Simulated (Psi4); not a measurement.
Psi4 was given this input:
```
memory 2 GB

molecule {
0 2
  Sb    0.40500205   -0.02305416    0.49689672
  Cl    0.72554758    0.35536175   -1.81698212
  Cl   -3.34788721   -0.44408635    0.22392910
}

set basis sto-3g
set reference uks
set scf_type pk

energy('r2scan')
print_variables()
```

**Question.** What does this run give for the number of basis functions, nuclear repulsion energy, total energy, <S^2>, dipole moment?

**Answer.** 
```yaml
number_of_basis_functions: 45
nuclear_repulsion_energy: 348.1118 Eh
total_energy: -7163.9240 Eh
"<S^2>": 1.345
dipole_moment: 4.58 D
```

These values belong to the state on which the SCF converged, which isn't shown to be the lowest.

**Question.** Roughly what does it cost on one core?

**Answer.** around 15 core-seconds (rough).
